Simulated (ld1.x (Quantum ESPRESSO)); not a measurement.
# LDA (PZ) ultrasoft dataset for As, fully relativistic all-electron reference.

```json
{"Element": "As", "Generator": "ld1.x (Quantum ESPRESSO) 7.5", "Type": "ultrasoft", "Functional": "LDA (PZ)", "Relativity": "fully relativistic", "Frozen core": "[Ar]", "Valence charge": "15", "Reference configuration": "3d10 4s2 4p3", "Partial waves": "4s (bound): rcut 1.10, rcutus 1.55 bohr; 4s channel at -0.65 Ry: rcut 1.10, rcutus 1.55 bohr; 4p (bound): rcut 2.05, rcutus 2.40 bohr; 4p channel at 0.05 Ry: rcut 2.05, rcutus 2.40 bohr; 3d (bound): rcut 1.10, rcutus 1.40 bohr; 3d channel at 0.9 Ry: rcut 1.10, rcutus 1.40 bohr", "Local potential": "all-electron potential smoothed inside 2.00 bohr (lloc = -1)", "Core correction": "Bessel-smoothed model core inside 1.25 bohr", "Augmentation charge": "PSQ, inside the norm-conserving radii"}
```

Open shells are filled in proportion to 2j + 1 (rel_dist='average').

All-electron outer shells of the reference configuration (LDA (PZ), scalar-relativistic, ld1.x):

```tsv
shell	level (eV)	outermost node (bohr)	outermost maximum (bohr)
3s	-189.50	0.25	0.52
3p	-133.41	0.22	0.52
3d	-40.89	–	0.47
4s	-14.70	0.73	1.61
4p	-5.35	0.78	1.97
```

Results:

```
Cutoffs needed                            : 60 Ry and 100 Ry (the cutoffs (Ry, on a coarse ladder) from which the occupation-weighted sum of valence levels, in a spherical-Bessel basis at the reference potential, stays within 10 and 1 mRy of its value at 400 Ry)
Ghost test                                : no extra level below or beside the all-electron valence levels (s, p1/2, p3/2, d3/2, d5/2, f tested) (spherical-Bessel basis up to 400 Ry, 20 bohr box)
Largest excitation error                  : -603 meV (all-electron minus pseudo) for 3d9 4s2 4p4, out of 7 test configurations
Lowest eigenvalue of the overlap operator : 0.45 (s channel)
Density cutoff estimated by the generator : 337 Ry
```

Generation and tests took about 2.2 s on one core of a shared server CPU.
